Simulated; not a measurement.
Species: Og. Configuration: [Rn] 5f14 6d9 7s2 7p6 6f1 (a chosen configuration; the ground configuration is not known). Method: scalar-relativistic Kohn-Sham, PBE, spin-polarised, spherical densities, point nucleus; open shells are filled with parallel spins first (spin-orbit coupling, left out, can overturn this in heavy ions); computed with a radial shooting solver on a logarithmic mesh with Libxc functionals.

Normalised radial functions P(r) = r R(r), r in bohr:

| r | 6d up | 7s down |
|---|---|---|
| 0.000616 | 0.0000 | 0.0756 |
| 0.0008972 | 0.0000 | 0.0865 |
| 0.001296 | 0.0001 | 0.0961 |
| 0.001873 | 0.0002 | 0.1024 |
| 0.002706 | 0.0006 | 0.1018 |
| 0.003941 | 0.0016 | 0.0889 |
| 0.005695 | 0.0040 | 0.0583 |
| 0.008228 | 0.0099 | 0.0060 |
| 0.01198 | 0.0239 | -0.0646 |
| 0.01731 | 0.0536 | -0.1264 |
| 0.02502 | 0.1104 | -0.1323 |
| 0.03614 | 0.1978 | -0.0353 |
| 0.05264 | 0.2837 | 0.1343 |
| 0.07606 | 0.2566 | 0.1812 |
| 0.1099 | 0.0034 | -0.0483 |
| 0.1601 | -0.3450 | -0.2613 |
| 0.2313 | -0.2694 | 0.0424 |
| 0.3341 | 0.3272 | 0.3533 |
| 0.4828 | 0.5156 | -0.1413 |
| 0.7031 | -0.2782 | -0.4911 |
| 1.016 | -1.0033 | 0.2453 |
| 1.468 | -0.8728 | 0.9083 |
| 2.138 | -0.3613 | 0.6865 |
| 3.089 | -0.0758 | 0.2282 |
| 4.463 | -0.0067 | 0.0320 |
| 6.448 | -0.0002 | 0.0015 |
| 9.391 | 0.0000 | 0.0000 |
| 13.57 | 0.0000 | 0.0000 |
| 19.61 | 0.0000 | 0.0000 |
| 28.55 | 0.0000 | 0.0000 |
| 41.26 | 0.0000 | 0.0000 |

6d up: eigenvalue -46.641 eV, 3 radial nodes at r = 0.110, 0.278, 0.633 bohr, <r> = 1.28 bohr, 90 % of the charge inside 1.85 bohr. 7s down: eigenvalue -37.271 eV, 6 radial nodes at r = 0.00852, 0.0392, 0.104, 0.224, 0.449, 0.925 bohr, <r> = 1.73 bohr, 90 % of the charge inside 2.46 bohr.

Empty levels of this run are not shown, since the potential may be unsettled where no density lies.

Run time: the run behind this took 0.9 s (wall time) on one thread (processor not recorded).
